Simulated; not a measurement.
`CC1=C(C)B1` + `F[SiH]([SiH3])S` → `C[Si](F)([SiH3])S` + `CC1=CB1`  (formal exchange of groups at a C–C bond)

Gas-phase electronic energies from the program, PBE0-D4/def2-TZVP geometries. CCSD(T)/CBS is the MP2 limit (def2-TZVPP, def2-QZVPP) plus CCSD(T) − MP2 in def2-TZVPP, frozen cores. DFT in def2-TZVPP. B3LYP here is the variant with VWN-RPA as its local correlation; programs differ in this. One conformer a species, not always the lowest.

`CC1=C(C)B1`:

Z-matrix (Å, degrees):
```
C
C 1 1.476
H 1 1.093 2 110.0
H 1 1.093 2 110.0 3 -116.8
H 1 1.093 2 113.0 3 121.6
C 2 1.352 1 140.3 3 -121.6
B 2 1.468 1 157.1 3 58.4
C 6 1.476 2 140.3 1 -0.0
H 7 1.185 2 152.6 1 -0.0
H 8 1.093 6 110.1 2 123.0
H 8 1.093 6 113.0 2 1.2
H 8 1.093 6 109.9 2 -120.3
```

`F[SiH]([SiH3])S`:

Z-matrix (Å, degrees):
```
Si
Si 1 2.338
S 1 2.124 2 110.4
F 1 1.604 2 108.5 3 122.6
H 1 1.483 2 114.8 3 -117.4
H 2 1.486 1 111.5 3 -172.7
H 2 1.488 1 108.5 3 -52.2
H 2 1.486 1 108.8 3 66.4
H 3 1.344 1 95.0 2 43.3
```

`C[Si](F)([SiH3])S`:

Z-matrix (Å, degrees):
```
C
Si 1 1.856
H 1 1.092 2 110.7
H 1 1.093 2 110.3 3 120.1
H 1 1.093 2 110.5 3 -120.3
F 2 1.608 1 108.2 3 -177.2
Si 2 2.341 1 115.4 3 -56.9
S 2 2.133 1 106.4 3 64.5
H 7 1.488 2 109.3 1 171.7
H 7 1.488 2 111.7 1 -67.6
H 7 1.487 2 109.1 1 52.9
H 8 1.344 2 94.9 1 -170.9
```

`CC1=CB1`:

```xyz
9

C     1.154    0.527    0.397
C    -0.087   -0.110   -0.081
C    -1.427    0.013    0.003
B    -0.911   -1.089   -0.810
H     0.969    1.377    1.057
H     1.770   -0.206    0.925
H     1.747    0.865   -0.457
H    -2.158    0.656    0.476
H    -1.056   -2.032   -1.509
```

```json
{"level": "PBE-D4", "ΔE (kcal/mol)": "-7.2", "difference from CCSD(T)/CBS": "0.9"}
{"level": "r2SCAN-D4", "ΔE (kcal/mol)": "-8.2", "difference from CCSD(T)/CBS": "-0.1"}
{"level": "PBE0-D4", "ΔE (kcal/mol)": "-7.4", "difference from CCSD(T)/CBS": "0.7"}
{"level": "B3LYP-D4", "ΔE (kcal/mol)": "-7.5", "difference from CCSD(T)/CBS": "0.6"}
{"level": "ωB97X-V", "ΔE (kcal/mol)": "-7.6", "difference from CCSD(T)/CBS": "0.5"}
{"level": "ωB97M-V", "ΔE (kcal/mol)": "-8.5", "difference from CCSD(T)/CBS": "-0.4"}
{"level": "B2PLYP", "ΔE (kcal/mol)": "-7.2", "difference from CCSD(T)/CBS": "0.9"}
{"level": "PBE", "ΔE (kcal/mol)": "-6.6", "difference from CCSD(T)/CBS": "1.5"}
{"level": "r2SCAN", "ΔE (kcal/mol)": "-8.0", "difference from CCSD(T)/CBS": "0.1"}
{"level": "PBE0", "ΔE (kcal/mol)": "-6.9", "difference from CCSD(T)/CBS": "1.2"}
{"level": "B3LYP", "ΔE (kcal/mol)": "-6.6", "difference from CCSD(T)/CBS": "1.5"}
{"level": "HF/def2-TZVPP", "ΔE (kcal/mol)": "-6.2", "difference from CCSD(T)/CBS": "1.9"}
{"level": "MP2/def2-TZVPP", "ΔE (kcal/mol)": "-8.0", "difference from CCSD(T)/CBS": "0.1"}
{"level": "SCS-MP2/def2-TZVPP", "ΔE (kcal/mol)": "-7.3", "difference from CCSD(T)/CBS": "0.8"}
{"level": "CCSD/def2-TZVPP", "ΔE (kcal/mol)": "-7.6", "difference from CCSD(T)/CBS": "0.5"}
{"level": "CCSD(T)/def2-TZVPP", "ΔE (kcal/mol)": "-7.8", "difference from CCSD(T)/CBS": "0.3"}
{"level": "HF/def2-QZVPP", "ΔE (kcal/mol)": "-6.2", "difference from CCSD(T)/CBS": "1.9"}
{"level": "MP2/def2-QZVPP", "ΔE (kcal/mol)": "-8.1", "difference from CCSD(T)/CBS": "0.0"}
{"level": "SCS-MP2/def2-QZVPP", "ΔE (kcal/mol)": "-7.4", "difference from CCSD(T)/CBS": "0.7"}
{"level": "HF/CBS(def2)", "ΔE (kcal/mol)": "-6.2", "difference from CCSD(T)/CBS": "1.9"}
{"level": "MP2/CBS(def2)", "ΔE (kcal/mol)": "-8.3", "difference from CCSD(T)/CBS": "-0.2"}
{"level": "CCSD/CBS(def2)", "ΔE (kcal/mol)": "-7.9", "difference from CCSD(T)/CBS": "0.2"}
{"level": "CCSD(T)/CBS", "ΔE (kcal/mol)": "-8.1", "difference from CCSD(T)/CBS": "0"}
```

Largest T1 diagnostic among the species: 0.013.

The D4 term adds −0.9 kcal/mol with B3LYP and −0.5 kcal/mol with PBE0; it sums over pairs of atoms, weighted by their polarisabilities, and B3LYP, whose exchange is more repulsive, gets the larger term. In def2-TZVPP, CCSD(T) changes the Hartree–Fock value by −1.6 kcal/mol (the triples alone add −0.2 kcal/mol) and MP2 changes it by −1.7 kcal/mol.

CCSD(T)/CBS has its own doubt, a few kJ/mol and more with outer-core shells, so smaller differences from it don't rank the levels.

Wall-clock times of runs on species here (9 to 12 atoms): PBE-D4/def2-TZVPP single point (4 runs), 1.7 to 2.8 s each on 2 to 4 threads; B3LYP-D4/def2-TZVPP single point (4 runs), 2.7 to 6 s each on 2 to 4 threads; wB97X-V/def2-TZVPP single point (4 runs), 4.3 to 9.5 s each on 2 to 4 threads; wB97M-V/def2-TZVPP single point (4 runs), 5.5 to 14 s each on 2 to 4 threads; PBE0-D4/def2-TZVP relaxation (4 runs), 12 to 48 s each on 2 to 4 threads; PBE0-D4/def2-TZVP vibrational analysis (2 runs), 97 s to 2.1 min each on 2 threads. They ran on various Arm Neoverse and Intel Xeon processors. The hosts were shared, and the program was a development build.
